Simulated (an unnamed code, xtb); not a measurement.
System: CH₃F₃Ge, net charge 0, singlet state. SMILES: [Ge]([F])([F])([F])[CH3]

Atoms: C1, Ge2, F3, F4, F5, H6, H7, H8. Bonds: C1-Ge2, C1-H6, C1-H7, C1-H8, Ge2-F3, Ge2-F4, Ge2-F5.

Optimised bond lengths (Å) and angles (degrees) at several levels: GFN-FF with xtb; SVWN5/def2-TZVP with the unnamed code; PBE/def2-TZVP with the unnamed code.

```
coordinate  GFN-FF  SVWN5/def2-TZVP  PBE/def2-TZVP
----------  ------  ---------------  -------------
C1-Ge2       1.942            1.894            [?]
C1-H6        1.085            1.098            [?]
Ge2-F3       1.710            1.712            [?]
Ge2-C1-H6    109.7            109.1            [?]
H6-C1-H7     109.3            109.9            [?]
```

What belongs in the gaps?


- C1-Ge2, PBE/def2-TZVP: 1.930
- C1-H6, PBE/def2-TZVP: 1.096
- Ge2-F3, PBE/def2-TZVP: 1.739
- Ge2-C1-H6, PBE/def2-TZVP: 108.9
- H6-C1-H7, PBE/def2-TZVP: 110.0
